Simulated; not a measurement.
Question: Spin polarisation of the 5s1 shell in In2+. Start: [Kr] 4d10 5s(up 0.5, down 0.5); electrons of 5s are moved from spin down to spin up, other shells keep equal spins. Method: non-relativistic Kohn-Sham, PBE, spin-polarised, spherical densities, point nucleus; computed with a radial shooting solver on a logarithmic mesh with Libxc functionals. Estimate the energy gained and the exchange splitting at a moment of 1 Bohr magnetons.

Answer: At moment 1 the spin-polarisation energy is -0.253 eV and the 5s exchange splitting 1.062 eV, that is 1.062 eV per Bohr magneton; E = -I m^2/4 would give I = 1.013 eV.

Timing: two timed runs behind this needed 0.16 s of wall time each, on one thread (processor not recorded).
